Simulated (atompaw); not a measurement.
Logarithmic derivatives: Np, PAW (atompaw)

* Element: neptunium (Np)
* Generator: atompaw 4.2.0.5
* Type: PAW
* Functional: PBE
* Relativity: scalar-relativistic
* Frozen core: [Xe] 4f14 5d10
* Valence charge: 15
* Reference configuration: 5f4 6s2 6p6 6d1 7s2 7p0
* Partial waves: 6s (bound): rc 2.00 bohr; 7s (bound): rc 2.40 bohr; 6p (bound): rc 2.40 bohr; 7p (bound, empty): rc 2.65 bohr; 6d (bound): rc 2.55 bohr; 6d channel at 2.65 Ry: rc 2.65 bohr; 5f (bound): rc 2.65 bohr; 5f channel at 0.25 Ry: rc 1.60 bohr
* Local potential: ultrasoft scheme with l = 4 at 0 Ry, radius 1.85 bohr
* Core correction: smooth core density matched at 1.55 bohr
* Augmentation charge: gaussian compensation charge, radius 2.60 bohr; PAW radius 2.65 bohr; waves and projectors: custom polynom vanderbiltortho

The phase is arctan(r·u′/u) with u = r·R(r), unwrapped; energies in Ry, scanned from -6 to 5 Ry. A pole is an energy at which the radial function vanishes at the test radius. The pseudo phase is shifted by a multiple of π to meet the all-electron one at the reference energy, and phase errors are pseudo minus all-electron; the curves can meet again beyond the range given. Levels narrower than the energy grid can be missing from the lists of poles.

**Question.** For each channel, where are the poles, and over which energies does the pseudopotential scatter like the atom?

**Answer.**

```
channel  radius (bohr)  reference energy (Ry)  poles, all-electron      poles, pseudo  unbroken range about the reference energy with phases within 0.05 rad  phase error 1 Ry above the reference energy (rad)
      s           2.67                  -0.32          -3.52, 4.09  -3.52, 1.76, 4.22                                                              below 1.5                                             -0.012
      p           2.67                  -0.08                -1.26        -1.26, 3.46                                                              below 1.6                                             -0.003
      d           2.67                  -0.17                 1.51               1.51                                                              below 4.7                                             -0.000
      f           2.67                  -0.31                -0.13              -0.13                                                              below 1.8                                             +0.000
```

Phases in the p channel:

```json
{"E (Ry)": "-6.00", "all-electron": "1.397", "pseudo": "1.397"}
{"E (Ry)": "-5.76", "all-electron": "1.392", "pseudo": "1.392"}
{"E (Ry)": "-5.52", "all-electron": "1.387", "pseudo": "1.386"}
{"E (Ry)": "-5.28", "all-electron": "1.381", "pseudo": "1.380"}
{"E (Ry)": "-5.04", "all-electron": "1.374", "pseudo": "1.373"}
{"E (Ry)": "-4.80", "all-electron": "1.366", "pseudo": "1.365"}
{"E (Ry)": "-4.56", "all-electron": "1.357", "pseudo": "1.357"}
{"E (Ry)": "-4.32", "all-electron": "1.347", "pseudo": "1.346"}
{"E (Ry)": "-4.08", "all-electron": "1.335", "pseudo": "1.334"}
{"E (Ry)": "-3.84", "all-electron": "1.320", "pseudo": "1.319"}
{"E (Ry)": "-3.60", "all-electron": "1.302", "pseudo": "1.301"}
{"E (Ry)": "-3.36", "all-electron": "1.278", "pseudo": "1.277"}
{"E (Ry)": "-3.12", "all-electron": "1.245", "pseudo": "1.244"}
{"E (Ry)": "-2.88", "all-electron": "1.195", "pseudo": "1.194"}
{"E (Ry)": "-2.64", "all-electron": "1.112", "pseudo": "1.111"}
{"E (Ry)": "-2.40", "all-electron": "0.938", "pseudo": "0.936"}
{"E (Ry)": "-2.16", "all-electron": "0.406", "pseudo": "0.405"}
{"E (Ry)": "-1.92", "all-electron": "-0.814", "pseudo": "-0.814"}
{"E (Ry)": "-1.68", "all-electron": "-1.329", "pseudo": "-1.329"}
{"E (Ry)": "-1.44", "all-electron": "-1.503", "pseudo": "-1.503"}
{"E (Ry)": "-1.20", "all-electron": "-1.589", "pseudo": "-1.590"}
{"E (Ry)": "-0.96", "all-electron": "-1.644", "pseudo": "-1.644"}
{"E (Ry)": "-0.72", "all-electron": "-1.685", "pseudo": "-1.685"}
{"E (Ry)": "-0.48", "all-electron": "-1.719", "pseudo": "-1.719"}
{"E (Ry)": "-0.24", "all-electron": "-1.751", "pseudo": "-1.751"}
{"E (Ry)": "0.00", "all-electron": "-1.782", "pseudo": "-1.782"}
{"E (Ry)": "0.24", "all-electron": "-1.815", "pseudo": "-1.815"}
{"E (Ry)": "0.48", "all-electron": "-1.853", "pseudo": "-1.853"}
{"E (Ry)": "0.72", "all-electron": "-1.898", "pseudo": "-1.899"}
{"E (Ry)": "0.96", "all-electron": "-1.954", "pseudo": "-1.958"}
{"E (Ry)": "1.20", "all-electron": "-2.029", "pseudo": "-2.038"}
{"E (Ry)": "1.44", "all-electron": "-2.135", "pseudo": "-2.158"}
{"E (Ry)": "1.68", "all-electron": "-2.296", "pseudo": "-2.354"}
{"E (Ry)": "1.92", "all-electron": "-2.553", "pseudo": "-2.708"}
{"E (Ry)": "2.16", "all-electron": "-2.958", "pseudo": "-3.286"}
{"E (Ry)": "2.40", "all-electron": "-3.452", "pseudo": "-3.858"}
{"E (Ry)": "2.64", "all-electron": "-3.853", "pseudo": "-4.209"}
{"E (Ry)": "2.88", "all-electron": "-4.107", "pseudo": "-4.413"}
{"E (Ry)": "3.12", "all-electron": "-4.265", "pseudo": "-4.551"}
{"E (Ry)": "3.36", "all-electron": "-4.369", "pseudo": "-4.665"}
{"E (Ry)": "3.60", "all-electron": "-4.441", "pseudo": "-4.789"}
{"E (Ry)": "3.84", "all-electron": "-4.494", "pseudo": "-4.977"}
{"E (Ry)": "4.08", "all-electron": "-4.535", "pseudo": "-5.436"}
{"E (Ry)": "4.32", "all-electron": "-4.567", "pseudo": "-6.616"}
{"E (Ry)": "4.56", "all-electron": "-4.593", "pseudo": "-7.263"}
{"E (Ry)": "4.80", "all-electron": "-4.616", "pseudo": "-7.476"}
```

Timing: the atompaw run behind this needed 24 s of wall time on one thread (processor not recorded).
